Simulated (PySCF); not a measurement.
## Ionisation energy of Mt⁷⁸⁺ by level of theory

Mt⁷⁸⁺ [Ar] 3d10 4s2 4p1 [4p1/2^1, M_J = 1/2] → Mt⁷⁹⁺ [Ar] 3d10 4s2, as a difference of total energies. Computed with PySCF 2.14 in an uncontracted even-tempered set (15 s from 18 bohr⁻², ratio 2.8; 14 p from 23 bohr⁻², ratio 2.8; 8 d from 41 bohr⁻², ratio 2.8; 4 f from 91 bohr⁻², ratio 3), with the two-component X2C-1e Hamiltonian. Correlated levels: [Ne] frozen; the 60 highest virtual spinors dropped. "Screened" scales the spin-orbit matrix elements by Boettger's factors to mimic the two-electron term; Breit and QED terms are absent.

| method | ionisation energy (eV) |
| --- | --- |
| GHF (spin-free) | 6512.8 |
| GMP2 (spin-free) | 6513.7 |
| GHF (screened spin-orbit) | 7126.7 |
| GMP2 (screened spin-orbit) | 7127.1 |

Breit and QED terms and the two-electron picture change are absent.

The spin-free rows lack the spin-orbit shift.

For comparison: 7150 ± 120 eV (theoretical estimate listed by NIST; NIST Atomic Spectra Database, ionization energies).
